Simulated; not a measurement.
## Molecular dynamics, step by step

CH₄Cl₂Ge, closed shell, PBE0-D4/def2-SVP. Settings (timestep in fs, temperature in K; T counts 18 degrees of freedom):

```yaml
hamiltonian: {xc: pbe0, dispersion: d4}
md: {n_steps: 30, timestep: 0.75, temperature: 1000, ensemble: nve, seed: 740, initial_velocities: maxwell_boltzmann}
```

Start, the saddle point found with PBE0-D4 in triple zeta (not stationary at another level):

```xyz
8
angstrom
Ge -0.3939 0.3389 -1.4269
C 0.8058 -0.1220 0.2874
H -0.5952 -0.7551 0.2334
Cl -1.8873 -1.3235 -0.1711
Cl -1.2698 2.1559 -0.5362
H 1.4387 -0.9932 0.1133
H 1.4071 0.7852 0.1601
H 0.4947 -0.0861 1.3400
```

| step | time (fs) | potential energy less the start (meV) | kinetic energy (meV) | T (K) |
| --- | --- | --- | --- | --- |
| 0 | 0.00 | 0.0 | 775.6 | 1000 |
| 2 | 1.50 | 101.4 | 675.2 | 871 |
| 4 | 3.00 | 315.1 | 463.2 | 597 |
| 6 | 4.50 | 534.9 | 244.9 | 316 |
| 8 | 6.00 | 658.5 | 122.4 | 158 |
| 10 | 7.50 | 627.8 | 152.5 | 197 |
| 12 | 9.00 | 480.5 | 298.1 | 384 |
| 14 | 10.50 | 307.8 | 470.0 | 606 |
| 16 | 12.00 | 166.8 | 610.4 | 787 |
| 18 | 13.50 | 101.5 | 674.9 | 870 |
| 20 | 15.00 | 148.1 | 629.5 | 812 |
| 22 | 16.50 | 237.8 | 541.4 | 698 |
| 24 | 18.00 | 281.2 | 497.1 | 641 |
| 26 | 19.50 | 321.8 | 454.3 | 586 |
| 28 | 21.00 | 428.2 | 351.9 | 454 |
| 30 | 22.50 | 363.5 | 419.2 | 540 |

Step 2, positions (Å) and forces (eV/Å):

| atom | x | y | z | Fx | Fy | Fz |
| --- | --- | --- | --- | --- | --- | --- |
| Ge1 | -0.393 | 0.338 | -1.423 | 0.135 | 0.194 | -0.434 |
| C2 | 0.820 | -0.127 | 0.292 | -1.128 | 0.867 | -0.382 |
| H3 | -0.646 | -0.722 | 0.145 | 0.514 | -0.150 | 0.669 |
| Cl4 | -1.889 | -1.324 | -0.172 | -0.644 | -0.300 | -0.132 |
| Cl5 | -1.272 | 2.157 | -0.538 | -0.019 | 0.046 | 0.041 |
| H6 | 1.430 | -0.979 | 0.057 | 0.581 | -0.720 | 0.018 |
| H7 | 1.357 | 0.809 | 0.071 | 0.264 | 0.002 | 0.419 |
| H8 | 0.457 | -0.104 | 1.340 | 0.297 | 0.062 | -0.199 |

Step 26, positions (Å) and forces (eV/Å):

| atom | x | y | z | Fx | Fy | Fz |
| --- | --- | --- | --- | --- | --- | --- |
| Ge1 | -0.383 | 0.337 | -1.402 | -1.825 | -0.519 | -0.577 |
| C2 | 0.851 | -0.140 | 0.217 | 3.324 | -1.256 | 3.035 |
| H3 | -0.124 | -0.685 | 0.422 | -1.026 | 0.496 | -0.447 |
| Cl4 | -1.931 | -1.335 | -0.184 | 0.695 | 0.696 | -0.636 |
| Cl5 | -1.293 | 2.175 | -0.558 | 0.197 | -0.105 | 0.034 |
| H6 | 1.624 | -0.921 | 0.040 | -0.376 | 0.290 | -0.619 |
| H7 | 1.386 | 0.814 | 0.321 | -0.627 | 0.670 | -0.877 |
| H8 | 0.920 | -0.144 | 1.351 | -0.361 | -0.272 | 0.087 |

Step 28, positions (Å) and forces (eV/Å):

| atom | x | y | z | Fx | Fy | Fz |
| --- | --- | --- | --- | --- | --- | --- |
| Ge1 | -0.385 | 0.336 | -1.402 | -1.976 | -0.544 | -0.606 |
| C2 | 0.860 | -0.146 | 0.223 | 3.736 | -0.618 | 3.010 |
| H3 | -0.072 | -0.635 | 0.415 | -2.348 | -0.279 | 0.033 |
| Cl4 | -1.933 | -1.335 | -0.187 | 0.668 | 0.780 | -0.783 |
| Cl5 | -1.294 | 2.176 | -0.559 | 0.215 | -0.124 | 0.021 |
| H6 | 1.624 | -0.882 | 0.047 | 0.435 | -0.673 | -1.030 |
| H7 | 1.361 | 0.788 | 0.347 | -0.236 | 1.798 | -0.918 |
| H8 | 0.999 | -0.154 | 1.348 | -0.494 | -0.340 | 0.273 |

Last step (30):

Ge1  (-0.386, 0.336, -1.401)
C2  (0.875, -0.153, 0.234)
H3  (-0.069, -0.591, 0.408)
Cl4  (-1.935, -1.334, -0.189)
Cl5  (-1.295, 2.177, -0.561)
H6  (1.633, -0.856, 0.031)
H7  (1.329, 0.800, 0.353)
H8  (1.067, -0.172, 1.351)
(Å)

The run took about 50 s on 4 CPU threads of an Arm Neoverse V1 (shared host).
